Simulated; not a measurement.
C$_{2}$H$_{4}$FNOSi (`OC1([SiH3])N=C1F`). The species carries charge 0 and has multiplicity 1.

Z-matrix (Å, degrees):
```
C
Si 1 1.889
N 1 1.609 2 116.2
O 1 1.373 2 111.9 3 -138.2
C 1 1.420 2 125.1 3 55.2
H 2 1.482 1 108.7 3 78.8
H 2 1.484 1 109.6 3 -161.0
H 2 1.482 1 107.2 3 -41.2
H 4 0.964 1 110.5 2 -178.2
F 5 1.307 1 147.9 2 91.0
```

Task: List the harmonic frequencies (cm⁻¹, unscaled) at PBE0-D4/def2-TZVP. (Estimate.)

Result: Computed: 102, 137, 204, 232, 292, 362, 472, 509, 603, 659, 685, 714, 902, 936, 941, 975, 1124, 1326, 1505, 1894, 2241, 2252, 2259, 3808.

Task: Is this a minimum?

Result: Yes, all 24 modes are real.

Task: Give the ideal-gas thermochemistry at 298.15 K and 1 bar (rigid rotor, harmonic oscillator; point group C1, symmetry number 1).

Result: Zero-point energy 150.3 kJ/mol; H(298) − E = 171.9 kJ/mol; entropy 349.3 J/(mol·K), of which translation 166.9, rotation 114.7, vibration 67.7; G(298) − E = 67.8 kJ/mol.

Task: Rotational constants (cm⁻¹)?

Result: 0.1564, 0.06627, 0.05674.

Wall-clock times of runs on this molecule (10 atoms): PBE0-D4/def2-TZVP relaxation, 41 s; PBE0-D4/def2-TZVP vibrational analysis, 2.4 min. They ran on 4 threads of Arm Neoverse V2. The hosts were shared, and the program was a development build.
